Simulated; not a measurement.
Isolated molecules relaxed with PBE0-D4/def2-TZVP; ΔE leaves out vibrations. CBS: MP2 limit from def2 TZ/QZ plus the TZ coupled-cluster correction, frozen cores. This one scheme is used for every species. DFT in def2-TZVPP. B3LYP here is the variant with VWN-RPA as its local correlation; programs differ in this. For Se outer-core shells are correlated without core-valence functions, which leaves a few kJ/mol of doubt a bond. Scalar relativity is left out up to krypton. Each species was taken in one conformer, which may not be the lowest.

`[SeH]C1=NCO1` + PH₃ → `P[SeH]` + `C1=NCO1`  (ligand exchange at the Se–C bond)

`[SeH]C1=NCO1`:

```xyz
8

Se    2.006    1.144   -0.839
C     0.446    0.192   -0.391
N    -0.326   -0.558   -1.086
C    -1.062   -0.690    0.166
O    -0.102    0.188    0.850
H     2.143    1.658    0.529
H    -1.049   -1.689    0.605
H    -2.057   -0.244    0.165
```

PH₃:

Cartesian coordinates in Å:
```
P -0.085 -0.567 0.090
H -0.809 0.443 0.776
H -0.270 0.051 -1.174
H 1.164 0.073 0.307
```

`P[SeH]`:

Cartesian coordinates in Å:
```
P 0.835 -0.160 0.119
Se -1.312 0.496 -0.164
H 0.890 -1.032 -0.999
H 0.567 -1.218 1.025
H -0.980 1.914 0.020
```

`C1=NCO1`:

Cartesian coordinates in Å:
```
C 0.164 1.021 -0.069
N 1.026 0.144 0.277
C -0.072 -0.795 0.069
O -0.962 0.308 -0.310
H 0.208 2.100 -0.178
H -0.430 -1.291 0.971
H 0.066 -1.487 -0.762
```

| level | ΔE (kJ/mol) | difference from CCSD(T)/CBS |
| --- | --- | --- |
| r2SCAN-D4 | -44.0 | 5.1 |
| PBE0-D4 | -48.2 | 0.9 |
| B3LYP-D4 | -45.8 | 3.3 |
| ωB97X-V | -45.4 | 3.7 |
| ωB97M-V | -47.4 | 1.7 |
| B2PLYP | -45.6 | 3.5 |
| PBE | -46.4 | 2.7 |
| r2SCAN | -44.6 | 4.5 |
| PBE0 | -49.8 | -0.7 |
| B3LYP | -48.4 | 0.7 |
| MP2/def2-TZVPP | -39.6 | 9.5 |
| SCS-MP2/def2-TZVPP | -41.4 | 7.7 |
| CCSD/def2-TZVPP | -44.3 | 4.8 |
| CCSD(T)/def2-TZVPP | -41.9 | 7.2 |
| SCS-MP2/def2-QZVPP | -45.5 | 3.6 |
| MP2/CBS(def2) | -46.8 | 2.3 |
| CCSD(T)/CBS | -49.1 | 0 |

Largest T1 diagnostic among the species: 0.015.

From PBE to PBE0 (25 % exact exchange), in def2-TZVPP and without D4, ΔE moves by −3.3 kJ/mol. In def2-TZVPP, CCSD(T) changes the Hartree–Fock value by +14.4 kJ/mol (the triples alone add +2.4 kJ/mol) and MP2 changes it by +16.7 kJ/mol.

CCSD(T)/CBS has its own doubt, a few kJ/mol and more with outer-core shells, so smaller differences from it don't rank the levels.

Wall-clock times of runs on species here (4 to 8 atoms): PBE0-D4/def2-TZVPP single point (4 runs), 0.65 to 2.7 s each on 2 to 4 threads; r2SCAN-D4/def2-TZVPP single point (4 runs), 1.6 to 4.1 s each on 2 to 4 threads; wB97X-V/def2-TZVPP single point (4 runs), 2 to 7 s each on 2 to 4 threads; CCSD(T)/def2-QZVPP single point, 10 s on 2 threads; PBE0-D4/def2-TZVP relaxation (4 runs), 2.5 to 24 s each on 2 to 4 threads; PBE0-D4/def2-TZVP vibrational analysis (3 runs), 8.5 to 62 s each on 2 threads. They ran on Arm Neoverse V1 or Intel Xeon Platinum 8259CL (where recorded). Some hosts were shared, so the times are rough. The program was a development build.
